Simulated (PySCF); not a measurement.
The vertical singlet excitations below were computed for one of the candidates. Level of theory: TDDFT CAM-B3LYP/def2-SVPD, vertical, gas phase, core orbitals frozen in the response in PySCF. Geometries: PBE0-D3(BJ)/def2-SVP, one conformer each. Relativistic effects are left out although some hold elements past zinc.

```csv
state,λ (nm),f
S1,256.9,0.0093
S2,250.5,0.0021
S3,198.5,0.0008
S4,194.2,0.0033
S5,189.3,0.011
S6,186.3,0.037
S7,181.9,0.011
S8,180.1,0.028
S9,171.1,0.073
S10,169.0,0.010
```

Orbital energies (eV): HOMO-3 -10.88, HOMO-2 -10.25, HOMO-1 -8.22, HOMO -8.05, LUMO 0.51, LUMO+1 1.13, LUMO+2 1.43.

Question: Which structure fits?
A. `C=C(Br)SC`
B. `CCCSSC`
C. `C1=CSCCC1`

Answer: B. Its S1, at 4.83 eV, is the lowest among the candidates; the nearest of the others has S1 at 5.20 eV. S1 is HOMO→LUMO (88%). Löwdin shares by element: HOMO sulfur 78%, carbon 14% or more; LUMO sulfur 85%, carbon 4% or more. At the same level the other candidates give, for their lowest levels:
- `C1=CSCCC1`: 238 nm (f 0.036); 221 nm (f 0.047); 215 nm (f 0.095); 195 nm (f 0.043); 189 nm (f 0.011); T1 3.74 eV; HOMO -7.18, LUMO 1.11 eV
- `C=C(Br)SC`: 236 nm (f 0.000); 222 nm (f 0.000); 215 nm (f 0.234); 200 nm (f 0.002); 195 nm (f 0.002); T1 3.77 eV; HOMO -7.88, LUMO 0.69 eV

Conformer computed: `[CH3:1][CH2:2][CH2:3][S:4][S:5][CH3:6]`: C1–C2–C3–S4 180°, C2–C3–S4–S5 66°, C3–S4–S5–C6 87°.
Triplets come from the Tamm–Dancoff approximation.

Timing: 3 timed runs behind this (TDDFT CAM-B3LYP/def2-SVPD; inputs of 10 to 16 atoms) took 42 s to 2.4 min of wall time each, on one thread (processor not recorded).
